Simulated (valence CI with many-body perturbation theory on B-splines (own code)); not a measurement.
# Ra XVI: fill in the table

Calculated by valence CI with perturbative core correlation (CI+MBPT): five valence electrons over a frozen Dirac-Fock core [Xe] 4f14, radial functions for each j: 7 s, 7 p, 8 d, 6 f, 4 g, 1 h, with the one-electron correlation potential Σ1, the two-electron term Σ2, the three-electron term Σ3, Breit, model QED; selected CI, second order for the rest (own B-spline code, finite nucleus).

No measured spectrum was set against this ion. As an estimate, terms of the open shell hold to 2 to 4 % of their energy, and close levels can change places. Among the levels kept, up to 320 cm⁻¹ of a level comes from second order outside the variational space, and about a tenth of that is noise between levels of different J, which matters for small intervals. The list stops below the first excitations out of the core. Only levels of the ground parity were solved; by the run's estimate the other parity begins above the list, which can be wrong where configurations are misplaced.

| Level | E (cm⁻¹) |
| --- | --- |
| (5d3/2^4 5d5/2) J=5/2 | 0.0 |
| (5d3/2^3 5d5/2^2) J=5/2 [a] | ? |
| (5d3/2^3 5d5/2^2) J=7/2 [a] | ? |
| (5d3/2^3 5d5/2^2) J=3/2 [a] | 57065 |
| (5d3/2^3 5d5/2^2) J=11/2 | 59393 |
| (5d3/2^3 5d5/2^2) J=9/2 | 64436 |
| (5d3/2^3 5d5/2^2) J=5/2 [b] | ? |
| (5d3/2^3 5d5/2^2) J=1/2 | 70359 |
| (5d3/2^3 5d5/2^2) J=7/2 [b] | ? |
| (5d3/2^2 5d5/2^3) J=5/2 [a] | ? |
| (5d3/2^3 5d5/2^2) J=3/2 [b] | 94711 |
| (5d3/2^2 5d5/2^3) J=7/2 [a] | 102000 |
| (5d3/2^2 5d5/2^3) J=11/2 | 104990 |
| (5d3/2^2 5d5/2^3) J=9/2 [a] | 107560 |
| (5d3/2^2 5d5/2^3) J=1/2 [a] | 110030 |
| (5d3/2^2 5d5/2^3) J=13/2 | 114080 |
| (5d3/2^2 5d5/2^3) J=3/2 [a] | ? |
| (5d3/2^2 5d5/2^3) J=5/2 [b] | 116150 |
| (5d3/2^2 5d5/2^3) J=9/2 [b] | 125920 |
| (5d3/2^2 5d5/2^3) J=7/2 [b] | 128140 |

Levels are named by their leading jj configuration (3d3/2^4 stands for four electrons in 3d with j = 3/2), which in mixed levels can hold well under half, so a name can repeat and another be missing. Letters in brackets count levels of one name in rising energy.

Q: The levels stand in rising order. What does the calculation give for the missing energies?

A: (5d3/2^3 5d5/2^2) J=5/2 [a] 36599; (5d3/2^3 5d5/2^2) J=7/2 [a] 55240; (5d3/2^3 5d5/2^2) J=5/2 [b] 67248; (5d3/2^3 5d5/2^2) J=7/2 [b] 76285; (5d3/2^2 5d5/2^3) J=5/2 [a] 92312; (5d3/2^2 5d5/2^3) J=3/2 [a] 114080.

Run time: the run behind this took 6.5 min on one thread of Intel Xeon 6975P-C (Granite Rapids). The host was shared, so the time is rough.
